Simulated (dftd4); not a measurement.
C₃H₁₂GaN, charge +1, doublet, at a GFN2-xTB geometry (such geometries of metal compounds can be far from the true shape) (a state made from the parent by changing its charge; the spin is typed, not shown lowest); D4 for tpssh (dftd4).

The dftd4 input:
```
$ dftd4 mol.xyz --func tpssh --charge 1 --json dftd4.json --noedisp --property

# file mol.xyz
17

Ga    -0.12761066     0.06791887     0.10556535
C      0.09846380     2.11743806    -0.15772652
H      1.10663827     2.40200402     0.14550095
H     -0.63499817     2.62854333     0.46604024
H     -0.07419232     2.35843155    -1.20721581
C      0.47057043    -0.72886457     1.93691320
H      1.45108753    -0.32414651     2.18851695
H      0.50517334    -1.81505422     1.84998325
H     -0.26012447    -0.43625862     2.69065837
C     -1.80663314    -0.82594036    -0.74716333
H     -2.68370503    -0.51417658    -0.18039539
H     -1.69083510    -1.90863866    -0.69301676
H     -1.89089646    -0.49196369    -1.78154306
N      1.47170395    -0.69824946    -1.22470485
H      1.51099486    -1.71946812    -1.23639879
H      2.39805141    -0.37325413    -0.94028634
H      1.34240269    -0.39955609    -2.19357585
```

The log (banner, timings and long lists left out):

```
                    ____  _____ _____     ____  _  _
      -------------|  _ \|  ___|_   _|---|  _ \| || |------------
     |             | | | | |_    | | ___ | | | | || |_           |
     |             | |_| |  _|   | ||___|| |_| |__   _|          |
     |             |____/|_|     |_|     |____/   |_|            |
     |             ===================================           |
     |            E. Caldeweyher, S. Ehlert & S. Grimme          |
     |          Mulliken Center for Theoretical Chemistry        |
     |                    University of Bonn                     |
      -----------------------------------------------------------

Rational (Becke-Johnson) damping: tpssh-D4-ATM
---------------------
  s6         1.0000
  s8         1.8590
  s9         1.0000
  a1         0.4429
  a2         4.6023
 alp        16.0000
--------------------

Atomic data, radii in Ångström:
------------------------------------------------------
   Z          R(cov)      r4/r2   hardness         EN
------------------------------------------------------
  31 Ga       1.4933     3.2394     0.3076     1.8100
   6 C        1.0000     1.6431     0.4220     2.5500
   1 H        0.4267     1.0622     0.4726     2.2000
   7 N        0.9467     1.4350     0.5044     3.0400
------------------------------------------------------

Atomic reference systems (in atomic units):
----------------------------------------------------------------------------
   Z        #      CN     q+Z       C6(AA)   #      CN     q+Z       C6(AA)
----------------------------------------------------------------------------
  31 Ga     1  0.0000 31.0000     493.8971   2  0.8882 31.0287     423.7069
            3  1.7872 31.0451     253.8416
   6 C      1  0.0000  6.0000      49.3833   2  0.9189  5.8288      52.1688
            3  1.9079  5.8579      35.6972   4  2.8312  5.7775      35.8445
            5  3.7487  5.7435      28.6317   6  2.9183  5.8956      32.2504
            7  0.8556  6.2103      25.6194
   1 H      1  0.0000  1.0000       7.6362   2  0.8942  1.0000       3.0374
   7 N      1  0.0000  7.0000      25.3714   2  0.8583  6.6470      32.5496
            3  1.8399  6.6987      28.5877   4  2.5804  6.1757      42.3910
            5  0.9809  7.0000      18.1534
----------------------------------------------------------------------------

Atomic properties (in atomic units):
----------------------------------------------------------------------------
     #    Z              CN          q      C6(AA)        C8(AA)   alpha(0)
----------------------------------------------------------------------------
     1   31 Ga       3.1983     0.4236    242.7617    27290.8222    34.1200
     2    6 C        3.6153    -0.2531     29.1742      843.7692     7.8741
     3    1 H        0.9245     0.1412      1.4524       17.5574     1.8847
     4    1 H        0.9246     0.1396      1.4637       17.6940     1.8920
     5    1 H        0.9245     0.1412      1.4528       17.5622     1.8849
     6    6 C        3.6135    -0.2529     29.1823      844.0043     7.8772
     7    1 H        0.9245     0.1413      1.4521       17.5530     1.8844
     8    1 H        0.9245     0.1411      1.4532       17.5663     1.8851
     9    1 H        0.9246     0.1396      1.4640       17.6974     1.8922
    10    6 C        3.6136    -0.2529     29.1818      843.9893     7.8770
    11    1 H        0.9246     0.1396      1.4640       17.6968     1.8921
    12    1 H        0.9245     0.1410      1.4538       17.5737     1.8855
    13    1 H        0.9245     0.1414      1.4515       17.5466     1.8841
    14    7 N        3.2547    -0.7857     40.8208      900.5391     9.5667
    15    1 H        0.8595     0.2850      0.7598        9.1852     1.3655
    16    1 H        0.8595     0.2850      0.7599        9.1856     1.3655
    17    1 H        0.8595     0.2849      0.7599        9.1864     1.3656
----------------------------------------------------------------------------

Molecular properties (in atomic units):
----------------------------------------
 molecular C6                2608.7388
 molecular C8              105509.2484
----------------------------------------

Dispersion energy:      -1.3194279412861E-02 Eh

[Info] JSON dump of results written to 'dftd4.json'
```
